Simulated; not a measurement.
Results of a calculation; reference values are marked as such.
All-electron atom: the bromine ion Br2+ in [Ar] 3d10 4s2 4p3. Code: a radial shooting solver on a logarithmic mesh with Libxc functionals. Model: scalar-relativistic Kohn-Sham, BLYP, spin-polarised, spherical densities, finite nucleus; open shells are filled with parallel spins first; Fermi nuclear charge, rms radius 4.1629 fm.

X-ray form factor f0, the Fourier transform of the density (f0(0) = 33):

sin(theta)/lambda (1/angstrom),f0 (electrons)
0.05,32.551
0.1,31.320
0.15,29.582
0.2,27.647
0.25,25.739
0.3,23.971
0.4,20.901
0.5,18.269
0.6,15.911
0.8,11.994
1,9.280
1.25,7.297
1.5,6.219
2,4.919

The run behind this took 0.26 s of wall time on one thread (processor not recorded).
